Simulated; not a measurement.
Results of a calculation; reference values are marked as such.
Ionisation ladder of caesium, from Cs XXIII to Cs XLIV. Each ion is in the ground configuration listed by NIST, and IE = E(next ion) - E(this ion). Code: a radial shooting solver on a logarithmic mesh with Libxc functionals. Model: Dirac Kohn-Sham, PBE, spin-unpolarised, spherical densities, finite nucleus; open shells fill j = l - 1/2 first; Fermi nuclear charge, rms radius 4.8041 fm.

species         configuration  E (hartree)  IE, Delta-SCF (eV)  IE, NIST (eV)       kind  error (eV)
Cs XXIII    [Ar] 3d10 4s2 4p3   -7575.3446              701.44            700     theory        +1.4
Cs XXIV     [Ar] 3d10 4s2 4p2   -7549.5671              756.35            753     theory        +3.4
Cs XXV      [Ar] 3d10 4s2 4p1   -7521.7716              792.45            791     theory        +1.4
Cs XXVI         [Ar] 3d10 4s2   -7492.6497              882.72            875     theory        +7.7
Cs XXVII        [Ar] 3d10 4s1   -7460.2105              919.82          916.1  semi-emp.        +3.7
Cs XXVIII           [Ar] 3d10   -7426.4076              1593.0           1592     theory        +1.0
Cs XXIX              [Ar] 3d9   -7367.8677              1676.8           1672     theory        +4.8
Cs XXX               [Ar] 3d8   -7306.2447              1762.3           1757     theory        +5.3
Cs XXXI              [Ar] 3d7   -7241.4826              1849.2           1848     theory        +1.2
Cs XXXII             [Ar] 3d6   -7173.5258              1937.6           1936     theory        +1.6
Cs XXXIII            [Ar] 3d5   -7102.3197              2027.5           2029     theory        -1.5
Cs XXXIV             [Ar] 3d4   -7027.8104              2137.5           2137     theory        +0.5
Cs XXXV              [Ar] 3d3   -6949.2605              2231.2           2230     theory        +1.2
Cs XXXVI             [Ar] 3d2   -6867.2654              2326.4           2329     theory        -2.6
Cs XXXVII            [Ar] 3d1   -6781.7734              2422.9           2422     theory        +0.9
Cs XXXVIII               [Ar]   -6692.7344              2688.8           2683     theory        +5.8
Cs XXXIX         [Ne] 3s2 3p5   -6593.9231              2774.5           2767     theory        +7.5
Cs XL            [Ne] 3s2 3p4   -6491.9618              2860.8           2859     theory        +1.8
Cs XLI           [Ne] 3s2 3p3   -6386.8303              2947.5           2945     theory        +2.5
Cs XLII          [Ne] 3s2 3p2   -6278.5126              3127.7           3118     theory        +9.7
Cs XLIII         [Ne] 3s2 3p1   -6163.5712              3217.9           3214     theory        +3.9
Cs XLIV              [Ne] 3s2   -6045.3165              3406.8           3392     theory       +14.8

Reference values: NIST Atomic Spectra Database (exp. = measured, semi-emp. = semi-empirical, theory = theoretical value adopted there). The ionisation energy per charge of the ion left behind rises most, in proportion, at Cs XXVIII ([Ar] 3d10), from 34.068 to 56.891 eV. Spin polarisation and multiplet splitting are left out, so open shells lie too high by an amount that depends on their filling.

Beside tabulated values, note that spin-unpolarised runs miss the spin-polarisation part of the exchange energy of open shells.

Run times: 23 timed runs behind this took 0.05 to 0.1 s of wall time each (median 0.07 s), on one thread (processor not recorded).
